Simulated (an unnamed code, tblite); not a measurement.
Forces on Cu(CNMe)H (C2H4CuN) at its PBE0-D4/def2-SVP geometry. The state is a singlet with charge 0.

The xTB rows come from tblite.

GFN1-xTB (tblite), largest force 1.45 eV/Å:

```xyz
8
positions Å, forces eV/Å
Cu   -1.454    2.327   -0.406   -0.759    1.220   -0.213
C    -0.483    0.767   -0.134    0.557   -0.875    0.149
N     0.134   -0.208    0.034   -0.294    0.440   -0.071
C     0.867   -1.389    0.242    0.299   -0.469    0.080
H     0.829   -1.673    1.304   -0.029    0.114   -0.223
H     1.917   -1.236   -0.048   -0.245    0.027    0.048
H     0.444   -2.205   -0.361    0.048    0.221    0.111
H    -2.254    3.617   -0.631    0.421   -0.679    0.118
```

GFN2-xTB (tblite), largest force 0.70 eV/Å:

```
Cu 0.186 -0.289 0.049
C -0.273 0.446 -0.079
N 0.358 -0.593 0.108
C -0.122 0.201 -0.036
H -0.044 0.147 -0.248
H -0.284 0.054 0.048
H 0.040 0.264 0.118
H 0.140 -0.229 0.040
```

r2SCAN-D4/def2-TZVP (unnamed code), largest force 0.47 eV/Å:

```
Cu 0.078 -0.128 0.023
C -0.150 0.267 -0.050
N -0.129 0.178 -0.026
C 0.251 -0.395 0.068
H -0.006 0.092 -0.259
H -0.267 -0.012 0.065
H 0.086 0.220 0.141
H 0.138 -0.223 0.039
```

Wall-clock, with 8 atoms in the input: r2SCAN-D4/def2-TZVP single point in the unnamed code, 3.8 s on 4 threads, on Arm Neoverse V1. The hosts were shared with other jobs. The unnamed code was a development build.
